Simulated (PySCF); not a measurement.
Precursor series Ti OCH3-SH. Isolated molecules, 0 K electronic values unless said otherwise. One relaxed conformer stands for each flexible species; it need not be the lowest.

The LUMO from two functionals at the same geometries (BP86-D3(BJ)/def2-SVP), both in PySCF: PBE-D3(BJ)/def2-TZVP and B3LYP-D3(BJ)/def2-TZVP. B3LYP has the VWN-RPA correlation part, as in Gaussian. 

```csv
species,PBE-D3(BJ)/def2-TZVP (eV),B3LYP-D3(BJ)/def2-TZVP (eV)
0 of 4 OCH3 replaced by SH ([Ti(OCH3)4]),-1.78,-1.11
2 of 4 OCH3 replaced by SH ([Ti(OCH3)2(SH)2]),-2.78,-2.15
3 of 4 OCH3 replaced by SH ([Ti(OCH3)(SH)3]),-3.43,-2.78
4 of 4 OCH3 replaced by SH,-3.92,-3.20
```

Over these rows, drawn at random from the members with no instability flagged (it was tested for open shells, ions and some series alone), PBE minus B3LYP-D3(BJ): mean -0.67 eV, from -0.72 eV to -0.63 eV.
